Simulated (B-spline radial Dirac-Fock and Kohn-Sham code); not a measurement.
Magnetic form factor of the 3d shell of Am⁷⁰⁺

System: americium as Am⁷⁰⁺ in the configuration [Ar] 3d7.

Input of the calculation (task.json; shells as n, l, electrons):

```json
{"items": [{
  "Z": 95,
  "q": 70,
  "cfg": [[1, 0, 2], [2, 0, 2], [2, 1, 6], [3, 0, 2], [3, 1, 6], [3, 2, 7]],
  "A": 243,
  "rrms": 5.9048,
  "do": ["scatter"],
  "s": [0.0, 0.08, 0.1, 0.12, 0.15, 0.19, 0.23, 0.29, 0.36, 0.45, 0.56, 0.7, 0.87, 1.09, 1.35, 1.68, 2.1, 2.61, 3.25, 4.04, 5.03, 6.27, 7.8],
  "pz": [0, 0.1, 0.15, 0.21, 0.31, 0.45, 0.65, 0.95, 1.4, 2.0, 2.9, 4.2, 6.2, 9.0, 13.0, 19.0, 28.0, 40.0, 58.0, 85.0, 120.0],
  "hv_scatter": [2000, 5000, 10000, 17479.3, 20000, 50000, 200000, 500000]
}]}
```

Launch: `python xray_run.py task.json out`

These are calculated numbers from a radial B-spline solver; the model is Dirac-Fock orbitals of the configuration average with a finite nucleus. ⟨j_K⟩ is the integral of the 3d radial density with the spherical Bessel function j_K(4πsr), s = sin θ/λ.

```tsv
s (Å⁻¹)	⟨j0⟩	⟨j2⟩	⟨j4⟩
0	1.0000	0.0000	0.0000
0.08	0.9991	0.0003	0.0000
0.1	0.9986	0.0005	0.0000
0.12	0.9980	0.0008	0.0000
0.15	0.9969	0.0012	0.0000
0.19	0.9951	0.0020	0.0000
0.23	0.9928	0.0029	0.0000
0.29	0.9886	0.0045	0.0000
0.36	0.9826	0.0070	0.0000
0.45	0.9729	0.0108	0.0000
0.56	0.9583	0.0165	0.0001
0.7	0.9356	0.0254	0.0003
0.87	0.9023	0.0382	0.0006
1.09	0.8510	0.0575	0.0015
1.35	0.7808	0.0831	0.0033
```

Radial moments of the shell: ⟨r²⟩ = 0.01843, ⟨r⁴⟩ = 0.0005708, ⟨r⁶⟩ = 2.670e-05 in powers of bohr.
